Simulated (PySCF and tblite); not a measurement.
Results of a calculation; reference values are marked as such.
C5H4OS, numbered as in [O:1]=[CH:2][c:3]1[cH:4][cH:5][s:6][cH:7]1.

Conformers came from 60 starts (ETKDG and KDG, MMFF94s, GFN2-xTB); geometries are GFN2-xTB. Energies: CAM-B3LYP-D3(BJ)/pcSseg-1 (IEF-PCM, chloroform), with GFN2-xTB thermal terms (modes under about 100 cm⁻¹ blended into free rotors). Symmetry numbers and mirror images are counted. Conformers within 3 kcal/mol (GFN2-xTB free energy) were kept, 7 at most. (PySCF 2.14, tblite 0.8.)

Torsions listed: O1–C2–C3–C4.

| conformer | shape | symmetry |
| --- | --- | --- |
| 1 | 0° | Cs |
| 2 | 180° | Cs |

Which of these conformers is the most populated at 298.15 K, and with what share?

Conformer 1, about 80 %.

Give the DFT energies and free energies relative to the lowest, and all weights.


| conformer | shape | E(DFT) kcal/mol | G(298.15 K) kcal/mol | weight % |
| --- | --- | --- | --- | --- |
| 1 | 0° | 0.00 | 0.00 | 79.5 |
| 2 | 180° | 0.82 | 0.80 | 20.5 |

How does its share change from 220 K to 380 K?

From 87 % to 74 %; the mixing entropy goes from 0.78 to 1.14 cal/(mol K).

The calculation behind this (11 atoms in its input) took 70 s on one thread of Arm Neoverse V2. The host was shared, so the time is rough.
